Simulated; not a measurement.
Consider the formal exchange of groups at a Ge–O bond: `C[O][GeH]` + `N=C(N)O` → `[NH2][GeH]` + `COC(=N)O`.

Calculated with an electronic-structure code (gas phase, PBE0-D4/def2-TZVP geometries, no zero-point term in ΔE). CCSD(T)/CBS adds triple-zeta CCSD(T) − MP2 to the extrapolated MP2 energy (def2 sets, frozen cores). Functionals use def2-TZVPP. B3LYP here is the variant with VWN-RPA as its local correlation; programs differ in this. HSE06 is defined as in plane-wave codes. For Ge outer-core shells are correlated without core-valence functions, which leaves a few kJ/mol of doubt a bond. Scalar relativity is left out up to krypton. Each species was taken in one conformer, which may not be the lowest.

`C[O][GeH]`:

Z-matrix (Å, degrees):
```
C
O 1 1.407
H 1 1.096 2 111.7
H 1 1.094 2 109.5 3 120.8
H 1 1.094 2 109.4 3 -120.8
Ge 2 1.774 1 127.8 3 -0.2
H 6 1.619 2 95.3 1 0.0
```

`N=C(N)O`:

Cartesian coordinates in Å:
```
N 0.290 -0.072 -1.340
C -0.011 0.049 -0.114
N 0.924 -0.020 0.875
O -1.233 0.291 0.430
H -0.503 0.074 -1.956
H 1.811 -0.395 0.591
H 0.600 -0.264 1.794
H -1.879 0.336 -0.280
```

`[NH2][GeH]`:

Cartesian coordinates in Å:
```
N -0.130 -0.581 0.102
Ge 1.113 0.695 -0.250
H 0.120 -1.552 0.208
H -1.118 -0.424 0.212
H 0.016 1.862 -0.272
```

`COC(=N)O`:

Z-matrix (Å, degrees):
```
C
O 1 1.412
H 1 1.094 2 111.2
H 1 1.088 2 106.1 3 -118.8
H 1 1.094 2 111.1 3 122.4
C 2 1.335 1 116.4 3 -61.2
O 6 1.335 2 107.8 1 180.0
N 6 1.264 2 130.6 1 -0.0
H 7 0.965 6 105.5 2 180.0
H 8 1.012 6 113.4 2 -0.0
```

Problem. Is it downhill or uphill in electronic energy at CCSD(T)/CBS, and by how much? (An estimate is asked.)

Solution. The calculation gave: Nearly level: ΔE = +0.3 kcal/mol.

Problem. What do these levels give: PBE-D4, revPBE-D4, HSE06-D4, ωB97M-V, B2PLYP, revPBE, B3LYP, CAM-B3LYP, LC-ωPBE, MP2/def2-TZVPP, HF/def2-QZVPP, CCSD/CBS(def2)? (Best estimate.)

Solution. The program gave: PBE-D4 1.5, revPBE-D4 1.8, HSE06-D4 0.6, ωB97M-V 0.7, B2PLYP 1.5, revPBE 1.9, B3LYP 2.1, CAM-B3LYP 1.5, LC-ωPBE 0.7, MP2/def2-TZVPP 0.3, HF/def2-QZVPP 1.1, CCSD/CBS(def2) 0.5 kcal/mol.

Largest T1 diagnostic among the species: 0.016.

From PBE to PBE0 (25 % exact exchange), in def2-TZVPP and without D4, ΔE moves by −0.8 kcal/mol. Leaving LDA and LC-ωPBE aside and taking each functional with its dispersion term where it has one, the values, not all of them listed here, spread over 2.8 kcal/mol, from r2SCAN0-D4 to BLYP-D4. LDA lies −1.7 kcal/mol from PBE without D4.

Wall times of runs on species here (5 to 10 atoms): revPBE-D4/def2-TZVPP single point (4 runs), 0.8 to 1.7 s each on 2 to 4 threads; PBE-D4/def2-TZVPP single point (4 runs), 1.1 to 2.1 s each on 2 to 4 threads; HSE06-D4/def2-TZVPP single point (2 runs), 1.1 to 2.6 s each on 2 threads; wB97M-V/def2-TZVPP single point (4 runs), 3.3 to 9 s each on 2 to 4 threads; MP2/def2-QZVPP single point (3 runs), 12 to 16 s each on 2 to 4 threads; PBE0-D4/def2-TZVP vibrational analysis (4 runs), 20 to 74 s each on 2 to 4 threads. The processor was Arm Neoverse V2 (where recorded). Some hosts were shared with other jobs. The program was a development build.
